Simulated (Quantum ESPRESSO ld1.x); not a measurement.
Results of a calculation; reference values are marked as such.
Q: These are the eigenvalues of the occupied orbitals of an atom or ion with whole-number occupations (Ry). Level of theory: Dirac Kohn-Sham, PBEsol, spin-unpolarised, spherical densities, point nucleus (ld1.x of Quantum ESPRESSO 7.5).

| orbital | eigenvalue |
|---|---|
| 1s1/2 | -9219.06 |
| 2s1/2 | -1750.89 |
| 2p1/2 | -1689.87 |
| 2p3/2 | -1359.38 |
| 3s1/2 | -453.862 |
| 3p1/2 | -426.229 |
| 3p3/2 | -349.428 |
| 3d3/2 | -306.433 |
| 3d5/2 | -291.150 |
| 4s1/2 | -125.032 |
| 4p1/2 | -112.491 |
| 4p3/2 | -92.1193 |
| 4d3/2 | -72.3862 |
| 4d5/2 | -68.6821 |
| 4f5/2 | -42.7099 |
| 4f7/2 | -41.7168 |
| 5s1/2 | -35.6102 |
| 5p1/2 | -30.6074 |
| 5p3/2 | -25.5228 |
| 5d3/2 | -18.1790 |
| 5d5/2 | -17.4012 |
| 6s1/2 | -12.4428 |
| 6p1/2 | -10.7455 |
| 6p3/2 | -9.55954 |
| 5f5/2 | -9.29089 |

Which element is it, and in what charge state? The configuration may be excited. Open shells, if any, fill j = l - 1/2 first.

A: Z = 95, americium, charge +9: Am9+ in [Hg] 5f3 6p3. The list shows which subshells hold electrons but not how many an open one holds; the 1s level, -4609.5 hartree, gives Z - s = 96.0 by -(Z - s)^2/2, which with screening and relativity narrows Z to a few neighbours, and the depths of the outer levels then fix element, charge and occupations together.

The run behind this took 0.95 s (wall time) on one thread (processor not recorded).
